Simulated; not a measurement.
The same group exchange along the group F, Cl, Br.

Calculated with an electronic-structure code (gas phase, PBE0-D4/def2-TZVP geometries, no zero-point term in ΔE). CCSD(T)/CBS adds triple-zeta CCSD(T) − MP2 to the extrapolated MP2 energy (def2 sets, frozen cores). This one scheme is used for every species. Functionals use def2-TZVPP. For Br outer-core shells are correlated without core-valence functions, which leaves a few kJ/mol of doubt a bond. Scalar relativity is left out up to krypton. Each species was taken in one conformer, which may not be the lowest.

```csv
reaction,PBE0-D4 (kcal/mol)
`[F][AlH][CH2][SiH3]` + `C=CS[SiH3]` → `[SiH3][CH2][AlH][S][SiH3]` + `C=CF`,19.3
`[SiH3][CH2][AlH][Cl]` + `C=CS[SiH3]` → `[SiH3][CH2][AlH][S][SiH3]` + `C=CCl`,12.7
`[SiH3][CH2][AlH][Br]` + `C=CS[SiH3]` → `[SiH3][CH2][AlH][S][SiH3]` + `C=CBr`,12.4
```

(1) Give the CCSD(T)/CBS values in the same order. (Estimate.)

Largest T1 diagnostic: 0.012, for `C=CF`.

## Answers

(1) Computed: 22.9, 13.6, 12.7 kcal/mol.

Wall times of runs on species here: PBE0-D4/def2-TZVP vibrational analysis (7 runs), 15 s to 5.4 min each. They ran on 2 to 4 threads of various Arm Neoverse and Intel Xeon processors (where recorded). Some shared hosts; development build.
